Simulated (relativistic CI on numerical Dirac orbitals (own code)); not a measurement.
Inner-shell lines of Ce⁴⁵⁺

Computed by Dirac-Coulomb-Breit CI, orbitals from a KLI potential per configuration, a model potential for QED, valence Slater integrals scaled by 0.85 (own radial code, finite nucleus).

Configurations in the expansion (outside the closed core 2s2 2p6): 1s2.3s2.3p, 1s.3s2.3p2, 1s.3s2.3p.4p, 1s.3s.3p3, 1s.3s.3p2.4p, 1s2.3s.3p2. Levels of other configurations are missing.

The table holds the strongest lines. The upper levels have an inner-shell vacancy. Auger decay, open to those above the ionisation limit, is not computed, and radiative decays to configurations outside the model are missing too. Absolute energies can be off by a few tenths of a per cent, and at this charge the scaling can make term splittings too narrow, so close lines can change order. LS names give the leading component, which can be well under half, for lower levels too. Brackets number the levels in order of energy.

| λ (Å) | Upper | Lower | A (s⁻¹) | gA (s⁻¹) |
| --- | --- | --- | --- | --- |
| 0.311559 | 1s.3s.3p3 4P°_5/2 [16] | 1s2.3s.3p2 4P_3/2 [4] | 6.10e+14 | 3.66e+15 |
| 0.31155 | 1s.3s2.3p2 2D_5/2 [13] | 1s2.3s2.3p 2P°_3/2 [3] | 8.67e+14 | 5.20e+15 |
| 0.311538 | 1s.3s.3p3 2P°_3/2 [20] | 1s2.3s.3p2 2D_3/2 [6] | 7.08e+14 | 2.83e+15 |
| 0.311533 | 1s.3s.3p3 4S°_3/2 [17] | 1s2.3s.3p2 2D_5/2 [5] | 9.64e+14 | 3.86e+15 |
| 0.3107 | 1s.3s.3p3 4D°_7/2 [24] | 1s2.3s.3p2 2D_5/2 [5] | 6.32e+14 | 5.06e+15 |
| 0.310697 | 1s.3s.3p3 6S°_5/2 [23] | 1s2.3s.3p2 4P_3/2 [4] | 5.86e+14 | 3.52e+15 |
| 0.31067 | 1s.3s.3p3 4S°_3/2 [17] | 1s2.3s.3p2 4P_1/2 [2] | 1.90e+15 | 7.59e+15 |
| 0.310634 | 1s.3s2.3p2 2P_1/2 [14] | 1s2.3s2.3p 2P°_1/2 [1] | 1.97e+15 | 3.95e+15 |
| 0.310613 | 1s.3s2.3p2 4P_5/2 [18] | 1s2.3s2.3p 2P°_3/2 [3] | 5.38e+14 | 3.23e+15 |
| 0.310603 | 1s.3s.3p3 2D°_3/2 [30] | 1s2.3s.3p2 2D_3/2 [6] | 8.22e+14 | 3.29e+15 |
| 0.310576 | 1s.3s.3p3 4S°_3/2 [25] | 1s2.3s.3p2 4P_3/2 [4] | 2.23e+15 | 8.93e+15 |
| 0.310574 | 1s.3s2.3p2 2D_3/2 [15] | 1s2.3s2.3p 2P°_1/2 [1] | 1.78e+15 | 7.13e+15 |
| 0.310562 | 1s.3s.3p3 2D°_5/2 [26] | 1s2.3s.3p2 2D_5/2 [5] | 2.20e+15 | 1.32e+16 |
| 0.310561 | 1s.3s.3p3 2D°_3/2 [32] | 1s2.3s.3p2 2D_3/2 [6] | 9.82e+14 | 3.93e+15 |
| 0.310549 | 1s.3s.3p3 4D°_1/2 [19] | 1s2.3s.3p2 4P_1/2 [2] | 1.69e+15 | 3.38e+15 |
| 0.310544 | 1s.3s2.3p2 2P_3/2 [21] | 1s2.3s2.3p 2P°_3/2 [3] | 2.81e+15 | 1.12e+16 |
| 0.3105 | 1s.3s.3p3 4P°_3/2 [28] | 1s2.3s.3p2 2D_5/2 [5] | 8.18e+14 | 3.27e+15 |
| 0.310473 | 1s.3s2.3p2 2S_1/2 [22] | 1s2.3s2.3p 2P°_3/2 [3] | 1.44e+15 | 2.88e+15 |
| 0.298364 | 1s.3s.3p2.4p 4D°_7/2 [85] | 1s2.3s.3p2 2D_5/2 [5] | 3.48e+14 | 2.79e+15 |
| 0.29823 | 1s.3s2.3p.4p 2D_5/2 [59] | 1s2.3s2.3p 2P°_3/2 [3] | 5.57e+14 | 3.34e+15 |

The calculation behind this took 0.28 s on one thread (processor not recorded).
